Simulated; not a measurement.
Species: the palladium ion Pd3+. Configuration: [Kr] 4d7. Calculated with a radial shooting solver on a logarithmic mesh with Libxc functionals: scalar-relativistic Kohn-Sham, PBE, spin-unpolarised, spherical densities, finite nucleus; Fermi nuclear charge, rms radius 4.5318 fm.

Unscreened Slater integrals over Kohn-Sham orbitals (hartree).

F0(4d,4d): 0.69346
F2(4d,4d): 0.34868
F4(4d,4d): 0.22887
F0(4d,4p): 0.77024
F2(4d,4p): 0.38284
G1(4d,4p): 0.48216
G3(4d,4p): 0.29548
F0(4d,4s): 0.79450
G2(4d,4s): 0.35548
F0(4d,3d): 0.93590
F2(4d,3d): 0.18224
F4(4d,3d): 0.080110
G0(4d,3d): 0.057632
G2(4d,3d): 0.066397
G4(4d,3d): 0.050410
F0(4p,4p): 0.87889
F2(4p,4p): 0.46191
F0(4p,4s): 0.91563
G1(4p,4s): 0.62217
F0(4p,3d): 1.1382
F2(4p,3d): 0.26924
G1(4p,3d): 0.085424
G3(4p,3d): 0.083246
F0(4s,4s): 0.95805
F0(4s,3d): 1.2213
G2(4s,3d): 0.099381
F0(3d,3d): 2.5437
F2(3d,3d): 1.2640
F4(3d,3d): 0.80562

Derived for the open shells (J is the average intra-shell exchange parameter used in DFT+U). 4d: Racah B = F2/49 - 5 F4/441 = 0.004521 hartree, C = 35 F4/441 = 0.01816 hartree, C/B = 4.02, F4/F2 = 0.656, J = (F2 + F4)/14 = 0.04125 hartree.

The run behind this took 0.11 s of wall time on one thread (processor not recorded).
